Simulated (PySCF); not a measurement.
Diatomics of F with the alkali metals

PBE with triple-zeta basis sets in PySCF, for the lowest determinant that a PBE0 search found; no spin–orbit coupling. De refers to high-spin ground-configuration atoms. A positive dipole means M(−)F(+).

```csv
M,basis,state (unpaired electrons),Re (Å),ωe (cm⁻¹),De (eV),μ (D)
Li,x2c-TZVPPall,singlet (closed shell),1.577,898,5.92,-6.03
Na,x2c-TZVPPall,singlet (closed shell),1.940,520,4.87,-7.56
K,x2c-TZVPPall,singlet (closed shell),2.198,415,5.04,-8.22
Rb,def2-TZVPP,singlet (closed shell),2.347,358,4.92,-8.61
Cs,def2-TZVPP,singlet (closed shell),2.364,356,5.33,-7.35
Fr,cc-pVTZ-X2C/cc-pVTZ-DK,singlet (closed shell),2.397,355,5.29,-7.02
```

The shortest bond is that of LiF (1.577 Å), the longest that of FrF (2.397 Å).

The rows differ in basis set, which adds steps of its own.

Relativity is treated differently too: Li spin-free X2C; Na spin-free X2C; K spin-free X2C; Rb scalar-relativistic core potentials; Cs scalar-relativistic core potentials; Fr spin-free X2C.

Down a group bonds as a rule get longer and wavenumbers fall, partly through the reduced mass; this series shows no clear exception.

These are scalar-relativistic numbers at best; spin–orbit coupling would shift them, the dissociation energy most.
